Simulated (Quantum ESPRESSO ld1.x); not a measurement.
Cf3+, 95 electrons, occupied as [Rn] 5f8 6d1 (not the ground configuration). Calculated with ld1.x of Quantum ESPRESSO 7.5: scalar-relativistic Kohn-Sham, PBE, spin-unpolarised, spherical densities, point nucleus.

X-ray form factor f0, the Fourier transform of the density (f0(0) = 95):

sin(theta)/lambda (1/angstrom),f0 (electrons)
0.05,94.059
0.1,91.426
0.15,87.577
0.2,83.069
0.25,78.376
0.3,73.820
0.4,65.708
0.5,59.053
0.6,53.550
0.8,44.847
1,38.272
1.25,31.997
1.5,26.983
2,19.542

The calculation behind this took 1.9 s (wall time) on one thread (processor not recorded).
